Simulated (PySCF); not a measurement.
Input for PySCF:
```python
from pyscf import gto, scf, dft

mol = gto.Mole()
mol.atom = '''
    O    -0.50300875    0.32094818    0.02100596
    O     0.65391542   -0.27519835   -0.02369777
    H    -1.20725328   -0.36599861    0.02153448
'''
mol.basis = '6-31g**'
mol.spin = 1
mol.verbose = 4
mol.build()

mf = dft.UKS(mol)
mf.xc = 'camb3lyp'
mf.kernel()
mf.analyze()
```

Q: What does this run give for the nuclear repulsion energy, HOMO energy, dipole moment?

A: 
```
Quantity                       Value
------------------------  ----------
nuclear repulsion energy  32.5811 Eh
HOMO energy                 -9.10 eV
dipole moment                 2.32 D
```

These values belong to the state on which the SCF converged, which isn't shown to be the lowest.
